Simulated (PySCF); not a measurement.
Order these species by their calculated properties.

Each SMILES stands for a single optimised conformer of the isolated species, non-relativistic unless stated; the electronic structure was computed with PySCF and density fitting.

The conformers computed, where there is a choice (atom-mapped SMILES and torsion angles):
- `[CH2:1]=[CH:2][CH2:3][O:4][SiH2:5][Cl:6]`: C1–C2–C3–O4 -132°, C2–C3–O4–Si5 -150°, C3–O4–Si5–Cl6 178°
- `[CH2:1]=[CH:2][C@H:3]([Cl:4])[SiH2:5][OH:6]`: C1–C2–C3–Cl4 -131°, C2–C3–Si5–O6 63°, H–O6–Si5–C3 45°
- `[CH2:1]=[C:2]([Cl:3])[O:4][SiH2:5][CH3:6]`: C1–C2–O4–Si5 -175°, C2–O4–Si5–C6 65°
- `[CH3:1]/[CH:2]=[C:3](/[Cl:4])[O:5][SiH3:6]`: C2–C3–O5–Si6 180°
- `[CH2:1]=[CH:2][O:3][SiH2:4][CH2:5][Cl:6]`: C1–C2–O3–Si4 180°, C2–O3–Si4–C5 180°, O3–Si4–C5–Cl6 180°
- `[CH2:1]=[CH:2][O:3][Si@H:4]([CH3:5])[Cl:6]`: C1–C2–O3–Si4 -5°, C2–O3–Si4–C5 -64°
- `[CH2:1]=[C:2]1[CH2:3][C@H:4]1[O:5][SiH2:6][F:7]`: C3–C4–O5–Si6 147°, C4–O5–Si6–F7 64°
- `[CH3:1]/[C:2]([CH:3]=[O:4])=[CH:5]\[SiH2:6][F:7]`: C1–C2–C3–O4 0°, C2–C5–Si6–F7 180°
- `[CH2:1]=[CH:2]/[CH:3]=[N:4]\[N:5]=[CH:6]/[C:7]([F:8])([F:9])[F:10]`: C1–C2–C3–N4 -178°, C3–N4–N5–C6 105°, N5–C6–C7–F8 178°
- `[CH3:1][n:2]1[cH:3][cH:4][n:5][c:6]1[C:7]([F:8])([F:9])[F:10]`: N5–C6–C7–F8 0°

The conformers of `Cl[Si@H]1CCCO1` aren't listed.

(1) Rank by HOMO energy, highest first (wB97X-D/def2-SVPD at GFN2-xTB geometries).
A. `C=C[C@H](Cl)[SiH2]O`
B. `O([SiH2]Cl)CC=C`
C. `C=C(O[SiH2]C)Cl`
D. `C/C=C(/Cl)O[SiH3]`

(2) Give the two extremes of that set in hartree.

(3) Rank by lowest singlet excitation, lowest first (TDDFT wB97X-D/def2-SVPD at GFN2-xTB geometries).
A. `C=C[C@H](Cl)[SiH2]O`
B. `Cl[Si@H]1CCCO1`
C. `C1[C@@H](O[SiH2]F)C1=C`
D. `C=CO[Si@H](C)Cl`
E. `C/C=C(/Cl)O[SiH3]`
F. `C=CO[SiH2]CCl`

(4) Rank by electronic spatial extent ⟨r²⟩ about the centre of nuclear charge, lowest first (wB97X-D/def2-SVPD at GFN2-xTB geometries).
A. `C=C[C@H](Cl)[SiH2]O`
B. `C/C(C=O)=C\[SiH2]F`
C. `C(=C)CO[SiH2]Cl`
D. `C=CO[SiH2]CCl`

(5) By how much do the two ends of that ranking differ?

(6) Rank by HOMO–LUMO gap, lowest first (wB97X-D/def2-SVPD at GFN2-xTB geometries).
A. `C=CO[Si@H](C)Cl`
B. `C/C=C(/Cl)O[SiH3]`
C. `F[SiH2]/C=C(\C)C=O`
D. `C=C/C=N\N=C/C(F)(F)F`
E. `O[SiH2][C@@H](Cl)C=C`
F. `Cl[Si@H]1CCCO1`
G. `Cn1ccnc1C(F)(F)F`

(7) Rank by dipole moment, highest first (wB97X-D/def2-SVPD at GFN2-xTB geometries).
A. `C=C[C@H](Cl)[SiH2]O`
B. `C/C=C(/Cl)O[SiH3]`
C. `C=CO[Si@H](C)Cl`
D. `Cn1ccnc1C(F)(F)F`
E. `C=C1C[C@H]1O[SiH2]F`
F. `C=CCO[SiH2]Cl`
G. `C=CO[SiH2]CCl`

(8) Rank by smallest rotational constant, highest first (GFN2-xTB).
A. `Cn1ccnc1C(F)(F)F`
B. `C=CCO[SiH2]Cl`
C. `C=C/C=N\N=C/C(F)(F)F`
D. `C(=C)O[SiH2]CCl`
E. `C=C1C[C@H]1O[SiH2]F`
F. `C=C[C@H](Cl)[SiH2]O`

Answers

(1) D (-8.42 eV), C (-8.75 eV), A (-9.39 eV), B (-9.74 eV).

(2) `C=CCO[SiH2]Cl`: -0.358 Eh; `C/C=C(/Cl)O[SiH3]`: -0.310 Eh.

(3) E (5.89 eV), C (6.13 eV), A (6.28 eV), F (6.59 eV), D (6.97 eV), B (7.69 eV).

(4) A (984 bohr²), B (1314 bohr²), C (1354 bohr²), D (1432 bohr²).

(5) By 448 bohr², between `C=CO[SiH2]CCl` and `C=C[C@H](Cl)[SiH2]O`.

(6) D (8.94 eV), C (9.20 eV), B (10.17 eV), G (10.44 eV), E (10.60 eV), A (11.11 eV), F (12.09 eV).

(7) D (4.81 D), F (2.34 D), C (2.00 D), E (1.83 D), G (1.59 D), A (1.08 D), B (0.81 D).

(8) F (1.255 GHz), E (1.069 GHz), A (0.920 GHz), B (0.811 GHz), D (0.746 GHz), C (0.676 GHz).

wB97X-D is run here without its empirical dispersion term; that term would change no orbital, density or response property at a fixed geometry.

Cost: 11 timed runs behind this (TDDFT wB97X-D/def2-SVPD; inputs of 13 to 15 atoms) took 28 s to 3.4 min of wall time each (median 62 s), on one thread of various Arm Neoverse and Intel Xeon processors (where recorded). Some hosts were shared with other jobs, which can slow a run.
